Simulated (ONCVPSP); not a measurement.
# PBE ONCV dataset for iodine (I), non-relativistic all-electron reference.

I (Z = 53), optimised norm-conserving Vanderbilt (ONCV), made with ONCVPSP 4.0.1 (PBE, non-relativistic). Core [Kr] 4d10, reference 5s2 5p5. Waves: 5s: rc 1.75 bohr, ncon 3, nbas 7, qcut 3.3 1/bohr, 2 projectors, debl 0.8 Ha; 5p: rc 2.00 bohr, ncon 3, nbas 6, qcut 4.6 1/bohr, 2 projectors, debl 2.1 Ha; d scattering state at 0.41 Ha: rc 2.05 bohr, ncon 4, nbas 7, qcut 5.1 1/bohr, 1 projector. Local part: polynomial inside 1.30 bohr (lpopt 5, dvloc0 0 Ha). Core correction: polynomial model core, fcfact 0.7.

All-electron outer shells of the reference configuration (PBE, non-relativistic, ld1.x):

```
shell  level (eV)  outermost node (bohr)  outermost maximum (bohr)
   4p     -124.67                   0.38                      0.73
   4d      -52.68                   0.35                      0.77
   5s      -16.02                   0.92                      1.79
   5p       -7.15                   0.97                      2.05
```

Q: Estimate the cutoffs (Ha) at which the residual kinetic energy of the hardest occupied pseudo-wave falls to 1 and 0.1 mHa per electron.

A: 22 Ha and 45 Ha.

Q: Does the potential have ghost states?

A: Ghosts flagged at negative energy: s at -65.6 eV; GHOST(+) flagged for p at 73.0 eV. A true bound ghost makes a file unfit for plane-wave use.

Q: Which valence shell sets the plane-wave cutoff?

A: 5s: 22 Ha for 1 mHa per electron, against 8 Ha for 5p.

Q: Tests: 5s2 5p4; 5s2 5p3; 5s2 5p2; 5s1 5p6. Which has the largest error in its energy relative to the reference configuration, and how large is it?

A: 5s2 5p2, with -38 meV (all-electron minus pseudo) on +60.20 eV.

Timing: the ONCVPSP run behind this took 2.4 s on one thread (processor not recorded).
